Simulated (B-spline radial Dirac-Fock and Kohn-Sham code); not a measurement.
**How the binding energies of Fr⁶⁸⁺ add up**

System: francium as Fr⁶⁸⁺ in the configuration [Ar] 3d1; nuclear rms radius 5.6951 fm (A = 223).

Input of the calculation (task.json; shells as n, l, electrons):

```json
{"items": [{
  "Z": 87,
  "q": 68,
  "cfg": [[1, 0, 2], [2, 0, 2], [2, 1, 6], [3, 0, 2], [3, 1, 6], [3, 2, 1]],
  "A": 223,
  "rrms": 5.6951,
  "do": ["binding"]
}]}
```

Run with: `python xray_run.py task.json out`

These are calculated numbers from an atomic code on a B-spline grid; the model is relaxed Dirac-Fock hole states (ΔSCF) with Breit and QED corrections and a finite nucleus. Correlation and solid-state effects are left out. Energies are counted from the vacuum level.

All terms are in eV, carry their sign (relaxation lowers the binding energy) and add up to the binding energy; ⟨r⟩ is the mean radius of the orbital in the initial state.

```tsv
subshell	−ε (Koopmans)	relaxation	Breit	QED	binding energy	⟨r⟩ (bohr)
K (1s)	107367.2	-40.77	-398.00	-210.48	106717.9	0.015
L1 (2s)	24147.6	-9.93	-48.38	-34.30	24055.0	0.061
L2 (2p1/2)	23458.2	-13.25	-77.18	-2.06	23365.7	0.050
L3 (2p3/2)	20499.8	-10.22	-41.97	-4.42	20443.2	0.059
M1 (3s)	9406.9	-1.31	-11.46	-9.14	9385.0	0.151
M2 (3p1/2)	9123.1	-1.67	-18.64	-0.94	9101.8	0.142
M3 (3p3/2)	8351.9	-1.26	-10.04	-1.46	8339.1	0.156
M4,5 (3d)	7930.5	-1.70	-5.67	0.19	7923.3	0.137
```

For the deepest level, K (1s), the Breit terms make up -0.373 % of the binding energy, QED -0.197 % and orbital relaxation -0.038 %.

Going to the tabulated ground configuration of the next ion removes an electron from M4,5 (3d), computed at 7923.3 eV. NIST lists 8020 ± 50 eV as the ionisation energy of this species (theoretical), +96.67 eV from the computed value. Where a p, d or f shell is open in either ion the computed value averages over both j values and all terms, while the table refers to the lowest levels; that difference holds spin-orbit splitting (largest in heavy or highly charged ions), term energies where several electrons share open shells, and correlation, and it can reach 10 % or more.
